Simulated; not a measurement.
The numbers below are computed, except where a source is named.
Question: Valence configurations of Lv I (all share [Rn]). Level of theory: scalar-relativistic Kohn-Sham, BLYP, spin-unpolarised, spherical densities, point nucleus (a radial shooting solver on a logarithmic mesh with Libxc functionals). Order these by energy: 5f14 6d9.5 7s2 7p4.5; 5f14 6d9 7s2 7p5; 5f14 6d9 7s1 7p6; 5f12 6d10 7s2 7p6; 5f14 6d10 7s1.5 7p4.5; 5f14 6d10 7s2 7p4; 5f14 6d10 7p6; 5f13.5 6d10 7s2 7p4.5; 5f13 6d10 7s2 7p5; 5f14 6d10 7s1 7p5.

Answer: From the lowest, in eV above it: 5f14 6d10 7s2 7p4 0.000; 5f14 6d10 7s1.5 7p4.5 8.493; 5f14 6d9.5 7s2 7p4.5 10.815; 5f14 6d10 7s1 7p5 17.170; 5f14 6d9 7s2 7p5 22.251; 5f14 6d10 7p6 35.049; 5f14 6d9 7s1 7p6 40.648; 5f13.5 6d10 7s2 7p4.5 61.516; 5f13 6d10 7s2 7p5 125.86; 5f12 6d10 7s2 7p6 263.08. A standard periodic table (an extrapolation for this element) lists [Rn] 5f14 6d10 7s2 7p4 as the ground configuration; this level of theory agrees among the configurations tried. The energies are those of spherical spin-averaged densities, not of single terms.

Timing: 10 timed runs behind this took 0.26 to 0.28 s of wall time each (median 0.27 s), on one thread (processor not recorded).
